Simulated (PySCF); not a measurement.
# ORD: C5H8BClO

Geometry:
```csv
atom,x (Å),y (Å),z (Å)
B1,-1.815,0.345,0.282
C2,-1.055,-0.216,-0.959
O3,-0.781,-0.876,0.306
C4,0.508,-0.596,0.716
C5,1.018,-1.152,1.800
C6,1.162,0.375,-0.227
C7,0.255,0.358,-1.459
Cl8,0.025,1.999,-2.139
H9,-2.903,-0.044,0.483
H10,-1.414,1.309,0.818
H11,-1.520,-0.920,-1.645
H12,0.439,-1.822,2.411
H13,2.024,-0.941,2.109
H14,1.176,1.371,0.222
H15,2.189,0.095,-0.457
H16,0.684,-0.234,-2.272
```

Method: TDDFT PBE0/def2-SVPD circular dichroism and optical rotation, one conformer, gas phase (PySCF 2.14.0). Geometry: GFN2-xTB.

The bonding changed while the geometry was optimised; results refer to the coordinates, not to the name. States above about 7.6 eV (minus the energy of the highest occupied orbital) lie near or above the ionisation threshold and depend on the basis.

Stereocentres: C2 S, C7 S.

Task: Give the optical rotatory dispersion at 633, 589.3, 546, 436, 405, 365, 355 nm.

Result: [α] in deg dm⁻¹ (g/mL)⁻¹:
| λ (nm) | origin-invariant length gauge | modified velocity gauge | length gauge (centre of mass) | isotropic polarisability (au) |
| --- | --- | --- | --- | --- |
| 633 | -128.1 | -137.6 | -127.1 | 89.8 |
| 589.3 | -151.2 | -162.4 | -150.1 | 90.2 |
| 546 | -181.3 | -194.5 | -179.9 | 90.6 |
| 436 | -321.4 | -343.6 | -318.9 | 92.5 |
| 405 | -394.2 | -420.8 | -391.2 | 93.4 |
| 365 | -537.0 | -571.6 | -532.8 | 95.0 |
| 355 | -586.2 | -623.5 | -581.6 | 95.5 |

Task: And for the mirror image at 589.3 nm?

Result: +151.2 deg dm⁻¹ (g/mL)⁻¹ (origin-invariant length gauge): the same size and the opposite sign.

Task: What is the molar rotation [Φ] = [α]·M/100 of the geometry above at 589.3 nm?

Result: With M = 130.38 g/mol, -197.1 deg cm² dmol⁻¹ (origin-invariant length gauge).

The first excitation lies at 6.26 eV (198 nm) with R = -32.4 × 10⁻⁴⁰ esu² cm² (velocity form).

Cost: a run of the PySCF calculation behind this (16 atoms in its input) took 86 s on one thread of Arm Neoverse V2, with a peak memory of 1 GiB. The host was shared with other jobs, which can slow a run.
